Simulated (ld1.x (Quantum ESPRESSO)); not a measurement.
## PBEsol PAW dataset for N, scalar-relativistic all-electron reference.

ld1.x (Quantum ESPRESSO) 7.5 input, shortened:

```
&input
   title='N', zed=7., rel=1, dft='PBESOL', iswitch=3,
   config='[He] 2s2 2p2'
 /
 &inputp
   pseudotype=3, lpaw=.true., tm=.true., lloc=-2, rcloc=1.30,
   nlcc=.true., rcore=0.65,
   which_augfun='BG', rmatch_augfun=0.75
 /
4
2S  1  0   2.00   0.00  0.70  0.85  0.0
2S  1  0   0.00  -0.15  0.70  0.85  0.0
2P  2  1   2.00   0.00  2.00  3.30  0.0
2P  2  1   0.00  -1.05  2.00  3.30  0.0
 &test
   configts(1)='2s2 2p2'
 /
```

Does the generator finish with these settings?

Yes, a potential is produced and its reference levels are reproduced.

Is the overlap operator S = 1 + Σ q|β⟩⟨β| positive definite (Bessel basis up to 400 Ry)?

No: its lowest eigenvalue is -0.471, in the p channel, so the generalised eigenproblem breaks down once the basis is large enough.

Test run stopped at test 1 of 7 (negative rho).

The ghost test of this file was not conclusive. Its overlap operator is not positive definite in a basis up to 400 Ry (lowest eigenvalue p -0.47), so the file is unfit for use: the generalised eigenproblem breaks down once the basis is large enough, and its test numbers describe a broken file.

Timing: the calculation behind this took 1 s on one thread (processor not recorded).
